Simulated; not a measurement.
The numbers below are computed, except where a source is named.
All-electron atom: As in [Ar] 3d10 4s1 4p3 4d1 (not the ground configuration). Level of theory: scalar-relativistic Kohn-Sham, Wu-Cohen GGA, spin-polarised, spherical densities, finite nucleus; open shells are filled with parallel spins first; Fermi nuclear charge, rms radius 4.0968 fm (a radial shooting solver on a logarithmic mesh with Libxc functionals).

Unscreened Slater integrals over Kohn-Sham orbitals (hartree). They are taken over the spin-up orbitals. Empty in this configuration: 5s.

F0(4d,4d): 0.12743
F2(4d,4d): 0.057147
F4(4d,4d): 0.035291
F0(4d,4p): 0.17795
F2(4d,4p): 0.050296
G1(4d,4p): 0.046136
G3(4d,4p): 0.027127
F0(4d,4s): 0.18110
G2(4d,4s): 0.023189
F0(4d,3d): 0.18758
F2(4d,3d): 0.011413
F4(4d,3d): 0.0037740
G0(4d,3d): 0.0035815
G2(4d,3d): 0.0034219
G4(4d,3d): 0.0024322
F0(4d,5s): 0.13661
G2(4d,5s): 0.058886
F0(4p,4p): 0.39949
F2(4p,4p): 0.20903
F0(4p,4s): 0.43564
G1(4p,4s): 0.28598
F0(4p,3d): 0.52056
F2(4p,3d): 0.10415
G1(4p,3d): 0.037691
G3(4p,3d): 0.033198
F0(4p,5s): 0.18958
G1(4p,5s): 0.015145
F0(4s,4s): 0.48532
F0(4s,3d): 0.61786
G2(4s,3d): 0.057936
F0(4s,5s): 0.19305
G0(4s,5s): 0.0080215
F0(3d,3d): 1.3579
F2(3d,3d): 0.63750
F4(3d,3d): 0.39847
F0(3d,5s): 0.20340
G2(3d,5s): 0.0043218
F0(5s,5s): 0.14829

Derived for the open shells (J is the average intra-shell exchange parameter used in DFT+U). 4p: J = F2/5 = 0.04181 hartree. 4d: Racah B = F2/49 - 5 F4/441 = 0.0007661 hartree, C = 35 F4/441 = 0.002801 hartree, C/B = 3.66, F4/F2 = 0.618, J = (F2 + F4)/14 = 0.006603 hartree.

Cost: the calculation behind this needed 0.35 s of wall time on one thread (processor not recorded).
